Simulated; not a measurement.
# Nudged elastic band run: B2ClFH5NSn

The input (input.yaml):

```yaml
crystal:
  periodic: [false, false, false]
  atoms:
    - { symbol: F, position_ang: [-1.465352, -0.583438, 1.122979] }
    - { symbol: B, position_ang: [-1.080909, 0.654367, 1.387116] }
    - { symbol: Cl, position_ang: [-1.931676, 1.545506, 2.652787] }
    - { symbol: "N", position_ang: [-0.006559, 1.257806, 0.669044] }
    - { symbol: B, position_ang: [0.787868, 0.716338, -0.37485] }
    - { symbol: Sn, position_ang: [0.521253, -1.384819, -1.2054] }
    - { symbol: H, position_ang: [0.208026, 2.211892, 0.954756] }
    - { symbol: H, position_ang: [1.64683, 1.432852, -0.829646] }
    - { symbol: H, position_ang: [1.665874, -1.673948, -2.464338] }
    - { symbol: H, position_ang: [0.763629, -2.601186, -0.009329] }
    - { symbol: H, position_ang: [-1.043583, -1.632469, -1.882518] }
basis:
  gaussian: { orbitals: def2-SVP }
hamiltonian:
  xc: b3lyp
  dispersion: d4
neb:
  order_check: false
  images: 7
  f_tol: 0.5
  max_iterations: 42
  final_atoms:
    - { symbol: F, position_ang: [-0.75377024, -0.77818784, 1.60779897] }
    - { symbol: B, position_ang: [-0.66240009, 0.53990355, 1.67308648] }
    - { symbol: Cl, position_ang: [-1.21432577, 1.34734175, 3.14323245] }
    - { symbol: "N", position_ang: [-0.13021493, 1.2921709, 0.58446509] }
    - { symbol: B, position_ang: [0.36371587, 0.83240409, -0.66386742] }
    - { symbol: Sn, position_ang: [0.43173214, -1.36006121, -1.26747913] }
    - { symbol: H, position_ang: [-0.10804873, 2.29914924, 0.73833009] }
    - { symbol: H, position_ang: [0.76555555, 1.67406656, -1.43087573] }
    - { symbol: H, position_ang: [1.40487039, -2.30649186, -0.20665539] }
    - { symbol: H, position_ang: [-1.1340686, -2.07749573, -1.30773568] }
    - { symbol: H, position_ang: [1.10235541, -1.51989844, -2.84969874] }
  initial_path:
    images:
      - { positions_ang: [[-1.465352, -0.583438, 1.122979], [-1.080909, 0.654367, 1.387116], [-1.931676, 1.545506, 2.652787], [-0.006559, 1.257806, 0.669044], [0.787868, 0.716338, -0.37485], [0.521253, -1.384819, -1.2054], [0.208026, 2.211892, 0.954756], [1.64683, 1.432852, -0.829646], [1.665874, -1.673948, -2.464338], [0.763629, -2.601186, -0.009329], [-1.043583, -1.632469, -1.882518]] }
      - { positions_ang: [[-1.1691977, -0.54460019, 1.49632315], [-0.98314774, 0.68763567, 1.51335858], [-1.64276242, 1.75937529, 2.68290414], [-0.23433848, 1.13016731, 0.59157545], [0.67658434, 0.6466233, -0.36448183], [0.53472401, -1.38094579, -1.29033741], [-0.16292932, 2.07550087, 0.73381877], [1.55004355, 1.386787, -0.68918775], [1.80650568, -1.71860669, -2.22556968], [0.4639194, -2.61506228, -0.22101257], [-0.7740003, -1.48397348, -2.20678984]] }
      - { positions_ang: [[-0.87304341, -0.50576238, 1.8696673], [-0.88538647, 0.72090434, 1.63960115], [-1.35384885, 1.97324458, 2.71302128], [-0.46211797, 1.00252862, 0.51410689], [0.56530068, 0.5769086, -0.35411365], [0.54819501, -1.37707258, -1.37527482], [-0.53388465, 1.93910973, 0.51288154], [1.4532571, 1.34072199, -0.54872951], [1.94713735, -1.76326539, -1.98680136], [0.16420979, -2.62893856, -0.43269614], [-0.5044176, -1.33547795, -2.53106169]] }
      - { positions_ang: [[-0.57688911, -0.46692457, 2.24301146], [-0.78762521, 0.75417301, 1.76584373], [-1.06493527, 2.18711387, 2.74313842], [-0.68989745, 0.87488993, 0.43663834], [0.45401702, 0.5071939, -0.34374548], [0.56166602, -1.37319937, -1.46021223], [-0.90483997, 1.8027186, 0.2919443], [1.35647065, 1.29465699, -0.40827126], [2.08776903, -1.80792408, -1.74803304], [-0.13549981, -2.64281484, -0.6443797], [-0.2348349, -1.18698243, -2.85533353]] }
      - { positions_ang: [[-0.28073481, -0.42808676, 2.61635561], [-0.68986395, 0.78744168, 1.89208631], [-0.7760217, 2.40098315, 2.77325555], [-0.91767693, 0.74725124, 0.35916979], [0.34273336, 0.4374792, -0.33337731], [0.57513703, -1.36932615, -1.54514964], [-1.27579529, 1.66632746, 0.07100707], [1.25968421, 1.24859198, -0.26781301], [2.2284007, -1.85258278, -1.50926472], [-0.43520942, -2.65669112, -0.85606327], [0.03474781, -1.03848691, -3.17960537]] }
      - { positions_ang: [[-0.39899367, -0.51561203, 2.36421645], [-0.68299799, 0.72555715, 1.83733635], [-0.88559772, 2.1375728, 2.86574978], [-0.72081143, 0.88348116, 0.41549361], [0.34797899, 0.53621042, -0.41599984], [0.53928581, -1.36700992, -1.47573201], [-0.98385865, 1.82453291, 0.23783783], [1.13615204, 1.35496063, -0.55857869], [2.02251812, -1.96606005, -1.18361239], [-0.60992421, -2.51189227, -0.96898137], [0.30164971, -1.15883979, -3.09712871]] }
      - { positions_ang: [[-0.51725253, -0.6031373, 2.11207729], [-0.67613202, 0.66367262, 1.7825864], [-0.99517373, 1.87416245, 2.958244], [-0.52394593, 1.01971107, 0.47181744], [0.35322462, 0.63494165, -0.49862236], [0.50343458, -1.36469368, -1.40631438], [-0.69192201, 1.98273835, 0.40466858], [1.01261988, 1.46132927, -0.84934437], [1.81663555, -2.07953732, -0.85796005], [-0.78463901, -2.36709343, -1.08189947], [0.56855161, -1.27919267, -3.01465206]] }
      - { positions_ang: [[-0.63551139, -0.69066257, 1.85993813], [-0.66926606, 0.60178808, 1.72783644], [-1.10474975, 1.6107521, 3.05073822], [-0.32708043, 1.15594099, 0.52814126], [0.35847024, 0.73367287, -0.58124489], [0.46758336, -1.36237745, -1.33689675], [-0.39998537, 2.1409438, 0.57149933], [0.88908772, 1.56769791, -1.14011005], [1.61075297, -2.19301459, -0.53230772], [-0.9593538, -2.22229458, -1.19481758], [0.83545351, -1.39954556, -2.9321754]] }
      - { positions_ang: [[-0.75377024, -0.77818784, 1.60779897], [-0.66240009, 0.53990355, 1.67308648], [-1.21432577, 1.34734175, 3.14323245], [-0.13021493, 1.2921709, 0.58446509], [0.36371587, 0.83240409, -0.66386742], [0.43173214, -1.36006121, -1.26747913], [-0.10804873, 2.29914924, 0.73833009], [0.76555555, 1.67406656, -1.43087573], [1.40487039, -2.30649186, -0.20665539], [-1.1340686, -2.07749573, -1.30773568], [1.10235541, -1.51989844, -2.84969874]] }
```

Run as:

```bash
$ dft run input.yaml --threads 2 --pin off --max-ram 3072MiB --backend cpu --events-out ev --progress --plain --runs-dir out
```

Output, in part (warnings, iteration lines, the closing report on the highest movable image, with atoms numbered from 0):

```
NEB end point (image 0): max|allowed force component| = 1.108e-2 eV/Å (the criterion of neb.relax_end_points is 1.000e-1)
NEB end point (image 8): max|allowed force component| = 1.380e-2 eV/Å (the criterion of neb.relax_end_points is 1.000e-1)
NEB iter   1: max|band force component| = 1.033e1 eV/Å  barrier→ = 2.8868 eV  barrier← = 2.8868 eV  Δτ_max = 0.1993 Å  (243 SCF iters)
NEB iter   2: max|band force component| = 2.085e0 eV/Å  barrier→ = 1.3333 eV  barrier← = 1.3334 eV  Δτ_max = 0.2000 Å  (205 SCF iters)
NEB iter   3: max|band force component| = 1.772e0 eV/Å  barrier→ = 1.2386 eV  barrier← = 1.2386 eV  Δτ_max = 0.2000 Å  (206 SCF iters)
NEB iter   4: max|band force component| = 1.454e0 eV/Å  barrier→ = 0.8393 eV  barrier← = 0.8393 eV  Δτ_max = 0.1998 Å  (214 SCF iters)
NEB iter   5: max|band force component| = 1.131e0 eV/Å  barrier→ = 0.5512 eV  barrier← = 0.5512 eV  Δτ_max = 0.1996 Å  (212 SCF iters)
NEB iter   6: max|band force component| = 8.220e-1 eV/Å  barrier→ = 0.3166 eV  barrier← = 0.3166 eV  Δτ_max = 0.1990 Å  (209 SCF iters)
NEB iter   7: max|band force component| = 4.145e-1 eV/Å  barrier→ = 0.1823 eV  barrier← = 0.1824 eV  CI = image 4  Δτ_max = 0.0000 Å  (406 SCF iters)
Total energy: -23993.61817677 eV, -881.7492045378 hartree
Atom 0 at    -0.766834    -0.676722     1.878408 Å, force     0.022043     0.170418    -0.207068 eV/Å
Atom 1 at    -0.803074     0.635049     1.700634 Å, force    -0.078545    -0.055265     0.322360 eV/Å
Atom 2 at    -1.339863     1.622056     3.078535 Å, force    -0.056104    -0.046813    -0.204588 eV/Å
Atom 3 at    -0.352191     1.260922     0.502304 Å, force    -0.164883    -0.091402     0.062099 eV/Å
Atom 4 at     0.465375     0.726536    -0.519549 Å, force     0.062515    -0.342141    -0.052942 eV/Å
Atom 5 at     0.540674    -1.423015    -1.243961 Å, force    -0.075218    -0.108487    -0.011216 eV/Å
Atom 6 at    -0.490658     2.266317     0.460862 Å, force     0.217095     0.178472     0.284247 eV/Å
Atom 7 at     1.139884     1.498827    -1.140270 Å, force    -0.072591     0.216425    -0.278797 eV/Å
Atom 8 at     2.156807    -1.884561    -1.617897 Å, force     0.031131    -0.026532     0.018531 eV/Å
Atom 9 at    -0.183865    -2.683217    -0.312667 Å, force     0.062200     0.104084    -0.019717 eV/Å
Atom 10 at    -0.300854    -1.399290    -2.765798 Å, force     0.052356     0.001242     0.087090 eV/Å
Dipole moment:    -0.037062     0.500930     0.009798 e Å
```

It converged. The threshold of 0.5 eV/Å is loose, so the images may lie well off the minimum-energy path. The order of the stationary point at the top wasn't checked. Another band between the same ends, with other settings, climbed to 0.05 eV only, so this may not be the lowest route.

Final band (atoms are numbered from 1 in the order of the input):

```csv
image,path coordinate (Å),energy (eV),dihedral N4–B5–Sn6–H10 (°)
0,0.00,0.000,-61
1,0.72,0.013,-43
2,1.44,0.035,-25
3,2.16,0.068,-10
4,2.88,0.182,-14
5,3.64,0.064,5
6,4.41,0.039,21
7,5.17,0.015,41
8,5.94,0.000,61
```

Run time: 4 min on 2 threads of Arm Neoverse V2, on a shared host, peak memory 0.34 GiB.
